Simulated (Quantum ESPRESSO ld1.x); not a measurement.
Task: Species: Rn+. Configuration: [Hg] 6p5 (the NIST ground configuration). Method: scalar-relativistic Kohn-Sham, PBEsol, spin-unpolarised, spherical densities, point nucleus; computed with ld1.x of Quantum ESPRESSO 7.5. Some entries of the table are withheld. Estimate them.

orbital,occ.,eigenvalue (hartree),r(max) (bohr),<r^2> (bohr^2)
1s,2,-3624.5638,0.0091,0.0003149
2s,2,-660.3087,0.054,0.004749
2p,6,-559.7806,0.045,0.004120
3s,2,-162.1960,0.150,0.03047
3p,6,-133.7853,0.152,(1)
3d,10,-106.6199,(2),0.02652
4s,2,-38.9177,0.337,0.1435
4p,6,-29.6194,0.357,0.1655
4d,10,-19.4250,0.363,0.1833
4f,14,-8.3111,0.322,0.1963
5s,2,(3),0.722,(4)
5p,6,-5.0400,(5),0.8519
5d,10,-2.0440,0.932,1.324
6s,2,-1.1340,1.63,3.777
6p,5,-0.5874,2.03,6.215

Result: 
(1) 3p <r^2> (bohr^2): 0.03197
(2) 3d r(max) (bohr): 0.124
(3) 5s eigenvalue (hartree): -7.7565
(4) 5s <r^2> (bohr^2): 0.6605
(5) 5p r(max) (bohr): 0.801

The run behind this needed 0.77 s of wall time on one thread (processor not recorded).
